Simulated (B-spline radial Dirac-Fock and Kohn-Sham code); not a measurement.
# Photoionisation of dubnium ions at Ag Lα (2984.4 eV)

Method: a relativistic central-field model (Hartree-Slater potential of the initial state, Latter tail, multipole expansion of the photon field, Dirac-Fock thresholds). Computed with a B-spline atomic structure program. Cross sections in kb; a dash marks an empty subshell or a threshold above the photon energy.

| ion | configuration | total | 4f5/2 | 4f7/2 | 5f5/2 | 6s | 6d5/2 |
| --- | --- | --- | --- | --- | --- | --- | --- |
| Db | [Rn] 5f14 6d3 7s2 | 536.6 | 86.0 | 107 | 11.2 | 0.984 | 0.452 |
| Db⁺ | [Rn] 5f14 6d2 7s2 | 536.6 | 86.0 | 107 | 11.2 | 0.987 | 0.359 |
| Db⁴⁺ | [Rn] 5f14 6d1 | 536.4 | 86.0 | 107 | 11.3 | 0.984 | 0.250 |
| Db⁵⁺ | [Rn] 5f14 | 536.3 | 86.0 | 107 | 11.3 | 0.992 | – |
